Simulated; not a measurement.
The numbers below are computed, except where a source is named.
Kinetic energies: the exact non-interacting value of the Kohn-Sham orbitals and orbital-free approximations, as 100 (|E| - |E exact|)/|E exact|, negative where the magnitude is too small. Species: F7+ [He]; Ga3+ [Ar] 3d10; Fr [Rn] 7s1; P3+ [Ne] 3s2; Ag36+ [Ne] 3s1. Code: a radial shooting solver on a logarithmic mesh with Libxc functionals. Model: non-relativistic Kohn-Sham, exchange-only PBE, spin-polarised, spherical densities, point nucleus. Every spin shell is full or empty, so the densities are truly spherical. Functionals are evaluated on that one density, not self-consistently.

functional           F7+     Ga3+       Fr      P3+    Ag36+
exact (hartree)  75.3827  1921.08  22474.3  338.451  4105.52
Thomas-Fermi       -8.71    -6.27    -4.48    -7.44    -6.33
von Weizsacker     0.00   -51.13   -65.59   -37.47   -44.86
TF + vW           +91.29   +42.60   +29.93   +55.09   +48.81
LC94               +1.93    -0.08    +0.04    +0.18    +0.48
Perdew 92          +2.43    -0.83    -0.65    -0.48    -0.19
Thakkar            +2.14    -0.54    -0.79    0.00    +0.12
Pearson            -2.63    -1.26    -0.80    -1.65    -1.04
LKT               +62.11   +23.12   +15.43   +31.79   +27.78
DePristo-Kress     +2.52    -0.18    -0.18    +0.06    +0.44
Ernzerhof          +6.23    -0.45    -0.45    +0.18    +0.48

Run times: 5 timed runs behind this needed 0.1 to 0.44 s of wall time each (median 0.16 s), on one thread (processor not recorded).
